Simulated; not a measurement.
Co II, 26 electrons, occupied as [Ar] 3d8 (the NIST ground configuration).

All-electron calculation, Dirac Kohn-Sham, PBE, spin-unpolarised, spherical densities, point nucleus; open shells fill j = l - 1/2 first. Program: a radial shooting solver on a logarithmic mesh with Libxc functionals.

Energy parts (eV):
total: -37904.000
kinetic: 38472.867
electron-nucleus: -90798.018
Hartree: 16038.213
exchange-correlation: -1617.062

Orbitals (lengths in bohr, moments of r in powers of bohr):
[
 {"orbital": "1s1/2", "occ.": "2", "eigenvalue (eV)": "-7594.640", "<r^2>": "0.004246", "<r^4>": "0.00004638", "<r>": "0.05619", "<1/r>": "27.03"},
 {"orbital": "2s1/2", "occ.": "2", "eigenvalue (eV)": "-901.1541", "<r^2>": "0.07697", "<r^4>": "0.01034", "<r>": "0.2552", "<1/r>": "5.839"},
 {"orbital": "2p1/2", "occ.": "2", "eigenvalue (eV)": "-782.1211", "<r^2>": "0.06106", "<r^4>": "0.007596", "<r>": "0.2228", "<1/r>": "5.788"},
 {"orbital": "2p3/2", "occ.": "4", "eigenvalue (eV)": "-767.2903", "<r^2>": "0.06265", "<r^4>": "0.007959", "<r>": "0.2259", "<1/r>": "5.676"},
 {"orbital": "3s1/2", "occ.": "2", "eigenvalue (eV)": "-105.5696", "<r^2>": "0.6999", "<r^4>": "0.8028", "<r>": "0.7779", "<1/r>": "1.827"},
 {"orbital": "3p1/2", "occ.": "2", "eigenvalue (eV)": "-70.2037", "<r^2>": "0.7900", "<r^4>": "1.116", "<r>": "0.8170", "<1/r>": "1.693"},
 {"orbital": "3p3/2", "occ.": "4", "eigenvalue (eV)": "-68.3829", "<r^2>": "0.8098", "<r^4>": "1.174", "<r>": "0.8271", "<1/r>": "1.667"},
 {"orbital": "3d3/2", "occ.": "4", "eigenvalue (eV)": "-12.3319", "<r^2>": "1.768", "<r^4>": "9.622", "<r>": "1.134", "<1/r>": "1.235"},
 {"orbital": "3d5/2", "occ.": "4", "eigenvalue (eV)": "-12.1554", "<r^2>": "1.798", "<r^4>": "9.974", "<r>": "1.143", "<1/r>": "1.227"}
]

The highest occupied level is 3d5/2 at -12.155 eV. Summed over all electrons, <r^2> = 21.02 bohr^2, which gives a Langevin (diamagnetic) susceptibility term of -16.6 x 10^-6 cm^3/mol. For comparison, the ionisation energy in NIST's Atomic Spectra Database is 17.084 eV (measured). In exact Kohn-Sham theory the highest level is minus the ionisation energy, but local and semilocal functionals leave it too shallow, through self-interaction and a potential that decays too fast; potentials with the right tail come closer.

Beside tabulated values, note that spin-unpolarised runs miss the spin-polarisation part of the exchange energy of open shells.

Cost: the run behind this needed 0.06 s of wall time on one thread (processor not recorded).
